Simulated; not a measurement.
Reactions of FGeH3OS, SMILES `[OH][GeH]([F])[SH]`.

Isolated molecules relaxed with PBE0-D4/def2-TZVP; ΔE leaves out vibrations. CCSD(T)/CBS adds triple-zeta CCSD(T) − MP2 to the extrapolated MP2 energy (def2 sets, frozen cores). This one scheme is used for every species, atoms too. Open shells (•) are unrestricted, without spin–orbit coupling. Spin–orbit coupling would lower the free atoms: a little for F, O, S; clearly for Ge. For Br, Ge outer-core shells are correlated without core-valence functions, so the limit isn't a true one: a few kJ/mol of doubt a bond, and 10 to 20 or more in all where bonds break to atoms. Scalar relativity is left out up to krypton. Each species was taken in one conformer, which may not be the lowest.

Order these by ΔE at CCSD(T)/CBS, lowest first. (Best estimate.)
A. `[OH][GeH]([F])[SH]` → H₂O + `[F][Ge][SH]`
B. `[OH][GeH]([F])[SH]` + HCl → `[F][GeH]([SH])[Cl]` + H₂O
C. `[OH][GeH]([F])[SH]` + CH₄ → `[CH3][GeH]([OH])[F]` + H₂S
D. `[OH][GeH]([F])[SH]` → F• + Ge• + 3 H• + O• + S•
E. `[OH][GeH]([F])[SH]` + CH₃OH → `C[O][GeH]([OH])[F]` + H₂S
F. `[OH][GeH]([F])[SH]` + `F[CH2][GeH2][Br]` → `[OH][GeH]([SH])[CH2]F` + `[F][GeH2][Br]`

B (-7.9 kcal/mol), E (+0.6 kcal/mol), F (+3.9 kcal/mol), C (+12.7 kcal/mol), A (+19.6 kcal/mol), D (+549.8 kcal/mol).

Largest T1 diagnostic: 0.015, for `[F][Ge][SH]`.

Wall-clock times of runs on species here (2 to 10 atoms): PBE0-D4/def2-TZVP relaxation (13 runs), 0.6 s to 5.1 min each on 2 to 4 threads, plus one NVIDIA H100 GPU for one of the runs; PBE0-D4/def2-TZVP vibrational analysis (11 runs), 0.8 s to 3.5 min each on 2 to 4 threads. They ran on various AMD EPYC and Arm Neoverse processors (where recorded). Some hosts and some GPUs were shared, so the times are rough. The program was a development build.
